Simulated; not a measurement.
Input (RI-MP2/def2-TZVPP):
A basis named .json is the Basis Set Exchange file of that set.

Input:
```yaml
crystal:
  periodic: [false, false, false]
  atoms:
    - {symbol: Pb, position_ang: [-0.00119146, 0.00638157, 0.63746618]}
    - {symbol: Cl, position_ang: [0.89090641, 1.01631851, -1.54608692]}
    - {symbol: Cl, position_ang: [-0.88515935, -1.04710020, -1.52874995]}
basis:
  gaussian:
    orbitals: def2-TZVPP
    fitting: {mean_field: def2-universal-jkfit, correlation: def2-TZVPP-RIFIT.json}
total_charge: 1
magnetization: {spin_polarized: true, initial_magnetization: 1}
correlation: {method: mp2, electrons: outside_noble_gas}
```

End of the output:

```
430 factors; integrals over basis functions are off by at most 7.9e-1 eV
mean field: 0.41 GiB planned
mean field evaluation 1: about -30212.7918 eV, gradient 3.0e1 eV
mean field evaluation 2: about -30215.8185 eV, gradient 2.8e1 eV
mean field evaluation 4: about -30219.5104 eV, gradient 1.8e0 eV
mean field evaluation 8: about -30219.6715 eV, gradient 2.8e-1 eV
mean field evaluation 16: about -30219.6822 eV, gradient 6.1e-4 eV
mean field evaluation 32: about -30221.8375 eV, gradient 6.6e-1 eV
mean field evaluation 64: about -30220.8298 eV, gradient 6.3e0 eV
mean field evaluation 96: about -30220.5345 eV, gradient 7.6e-1 eV
mean field -30221.87964184 eV, -1110.6335917119 hartree, gradient 2.1e-6 eV, S^2 0.783247; 10 other end points of the search recorded, 0 dependent functions left out
19 core orbitals not correlated
reference -30221.87964184 eV, -1110.6335917119 hartree; 9, 8 occupied and 106, 107 virtual orbitals, 430 factors
second order -11.59723488 eV of doubles, -0.00000000 eV of singles
Total energy: -30233.47687672 eV, -1111.0597822328 hartree
```
